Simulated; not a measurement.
Reactions of C$_{3}$H$_{11}$BSi (`CB(C)C[SiH3]`).

Program: an electronic-structure code. Geometries: PBE0-D4/def2-TZVP. ΔE: electronic, gas phase. CBS: MP2 limit from def2 TZ/QZ plus the TZ coupled-cluster correction, frozen cores. This one scheme is used for every species. DFT in def2-TZVPP. Each species was taken in one conformer, which may not be the lowest.

```tsv
reaction	CCSD(T)/CBS(def2) (eV)
`CB(C)C[SiH3]` + HCl → `[SiH3]Cl` + `CB(C)C`	-0.82
`CB(C)C[SiH3]` + `CCBO` → `CCBO[SiH3]` + `CB(C)C`	?
`CB(C)C[SiH3]` + CH₃NH₂ → `CNB(C)C` + `C[SiH3]`	-1.24
`CB(C)C[SiH3]` + `B[SiH2]O` → `B[SiH2]OC[SiH3]` + `CBC`	1.40
`CB(C)C[SiH3]` + H₂O → `CB(C)O` + `C[SiH3]`	-1.24
`CB(C)C[SiH3]` + `NC1CO1` → `[SiH3]C1CO1` + `CB(C)CN`	0.75
`CB(C)C[SiH3]` + `OB(Cl)Cl` → `[SiH3]OB(Cl)Cl` + `CB(C)C`	?
```

(1) Fill in the missing values. (Estimate.)

Largest T1 diagnostic: 0.012, for `B[SiH2]OC[SiH3]`.

Answers

(1) Computed: `CB(C)C[SiH3]` + `CCBO` → `CCBO[SiH3]` + `CB(C)C`: -0.74 eV; `CB(C)C[SiH3]` + `OB(Cl)Cl` → `[SiH3]OB(Cl)Cl` + `CB(C)C`: -0.78 eV.

Wall times of runs on species here: PBE0-D4/def2-TZVP vibrational analysis (18 runs), 0.8 s to 4.9 min each. They ran on 2 to 4 threads of various AMD EPYC, Arm Neoverse and Intel Xeon processors (where recorded). Some shared hosts; development build.
